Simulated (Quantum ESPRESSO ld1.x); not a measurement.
The numbers below are computed, except where a source is named.
Np70+, 23 electrons, occupied as [Ar] 3d5 (the NIST ground configuration).

Level of theory: Dirac Kohn-Sham, LDA (Slater exchange, Perdew-Zunger correlation), spin-unpolarised, spherical densities, point nucleus; open shells are shared between the two j in proportion to 2j + 1 (ld1.x of Quantum ESPRESSO 7.5).

Energy parts (eV):
| part | energy |
|---|---|
| total | -641687 |
| kinetic | 819243 |
| electron-nucleus | -1530056 |
| Hartree | 76488 |
| exchange-correlation | -7361 |

Orbitals (lengths in bohr, moments of r in powers of bohr; r(max) is where P^2 peaks; r(90%) holds 90 % of the orbital's charge):
| orbital | occ. | eigenvalue (eV) | r(max) | r(90%) |
|---|---|---|---|---|
| 1s1/2 | 2 | -124240 | 0.0079 | 0.0249 |
| 2s1/2 | 2 | -27537.2 | 0.048 | 0.0875 |
| 2p1/2 | 2 | -26790.6 | 0.035 | 0.0757 |
| 2p3/2 | 4 | -22710.6 | 0.043 | 0.0892 |
| 3s1/2 | 2 | -10395.0 | 0.132 | 0.205 |
| 3p1/2 | 2 | -10090.6 | 0.121 | 0.196 |
| 3p3/2 | 4 | -9051.88 | 0.138 | 0.218 |
| 3d3/2 | 2 | -8625.99 | 0.105 | 0.192 |
| 3d5/2 | 3 | -8407.02 | 0.109 | 0.198 |

The highest occupied level is 3d5/2 at -8407.0 eV. Summed over all electrons, <r^2> = 0.3060 bohr^2, which gives a Langevin (diamagnetic) susceptibility term of -0.242 x 10^-6 cm^3/mol. For comparison, the ionisation energy in NIST's Atomic Spectra Database is 8480 eV (theoretical). In exact Kohn-Sham theory the highest level is minus the ionisation energy; the functional's error, spin-orbit coupling or QED terms that a run lacks, the filling of open shells and the uncertainty of a tabulated value can all part the two. The density falls to 0.001 e/bohr^3 at r = 0.48 bohr.

Beside tabulated values, note that spin-unpolarised runs miss the spin-polarisation part of the exchange energy of open shells.

Time and hardware: the run behind this took 0.95 s on one thread (processor not recorded).
